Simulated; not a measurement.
A barrier at the coupled-cluster level

Start structure (C₂H₁₀OSi, closed shell), relaxed at PBE0-D4/def2-TZVP:

```xyz
14
angstrom
Si -0.9413 -0.2231 1.5922
O 0.5946 -0.5175 1.0876
C 0.9264 -1.6462 0.3132
H -0.9049 1.0685 2.3148
H -1.4178 -1.3084 2.4957
H -1.8760 -0.1455 0.4347
H 0.7198 1.3384 -0.8937
C 0.1080 1.7233 -1.7089
H 1.9988 -1.6212 0.1135
H 0.3945 -1.6448 -0.6455
H 0.6935 -2.5787 0.8408
H -0.3191 0.8912 -2.2687
H -0.6978 2.3336 -1.3014
H 0.7213 2.3307 -2.3741
```

The step: CH₆OSi ([CH3][O][SiH3]) + CH₄ → CH₆Si ([CH3][SiH3]) + CH₄O ([CH3][OH]); bonds formed: Si1–C8, O2–H7; bonds broken: Si1–O2, H7–C8. Computed with an electronic-structure code (basis: def2-TZVPP and def2-QZVPP); correlated methods freeze the cores. Extrapolation: Hartree–Fock as exp(−7.88 √X), correlation as X^−2.97. Energies below are by CCSD(T) at an estimated basis limit (MP2 extrapolated from triple and quadruple zeta, plus CCSD(T) − MP2 in triple zeta).

**Question.** What are the electronic barrier and the energy of the step, from the start structure to the end structure? (To be estimated.)

**Answer.** Computed: Barrier 67.08 kcal/mol; step energy 20.92 kcal/mol (uphill); reverse barrier, their difference, 46.16 kcal/mol. Barrier and step energy count from the start structure, the reverse barrier from the end structure.

The saddle point: One imaginary mode of 1126i cm⁻¹.
| pair | start (Å) | saddle (Å) | end (Å) |
| --- | --- | --- | --- |
| Si1–C8 | 3.97 | 2.21 | 1.87 |
| O2–H7 | 2.72 | 1.11 | 0.96 |
| Si1–O2 | 1.64 | 1.84 | 3.31 |
| H7–C8 | 1.09 | 1.50 | 3.55 |

Zero-point energy (harmonic, PBE0-D4): ZPE is 70.64 kcal/mol at the start and 69.33 kcal/mol at the saddle, so the barrier goes from 67.08 to 65.76 kcal/mol.

T1 diagnostic: at most 0.012.

Labels in which every atom is bracketed show which atoms are joined, not bond orders.

For scale, one of the runs: CCSD(T)/def2-TZVPP, 275 basis functions, launched by `dft run in.yaml --threads 8 --pin off --events-out ev --progress --plain --max-ram 19148MiB`. Hardware: 8 CPU threads of an AMD EPYC 9R45, shared host. Wall time 33 s; peak host memory 7.6 GiB.
